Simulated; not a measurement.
Isolated molecules relaxed with PBE0-D4/def2-TZVP; ΔE leaves out vibrations. CCSD(T)/CBS adds triple-zeta CCSD(T) − MP2 to the extrapolated MP2 energy (def2 sets, frozen cores). This one scheme is used for every species. Functionals use def2-TZVPP. For Mg outer-core shells are correlated without core-valence functions, which leaves a few kJ/mol of doubt a bond. One conformer a species, not always the lowest.

Reaction (substitution at a C–N bond): `C[NH][AlH][NH2]` + `[SH][Mg][SH]` → `C[S][Mg][SH]` + `[NH2][AlH][NH2]`

(1) Is it downhill or uphill in electronic energy at CCSD(T)/CBS, and by how much? (Estimate.)

(2) What do these levels give: PBE0-D4, ωB97X-V, B2PLYP, r2SCAN, HF/def2-QZVPP, HF/CBS(def2)? (An estimate is asked.)

Largest T1 diagnostic among the species: 0.010.

Answers

(1) Computed: Downhill: ΔE = -13.2 kJ/mol.

(2) The calculation gave: PBE0-D4 -10.7, ωB97X-V -9.2, B2PLYP -11.4, r2SCAN -11.7, HF/def2-QZVPP -7.2, HF/CBS(def2) -7.2 kJ/mol.

Wall-clock times of runs on species here: CCSD(T)/def2-QZVPP single point (3 runs), 11 s to 8.8 min each. They ran on 2 to 4 threads of various AMD EPYC, Arm Neoverse and Intel Xeon processors, plus one NVIDIA H100 GPU for one of the runs. Shared hosts and GPUs; development build.
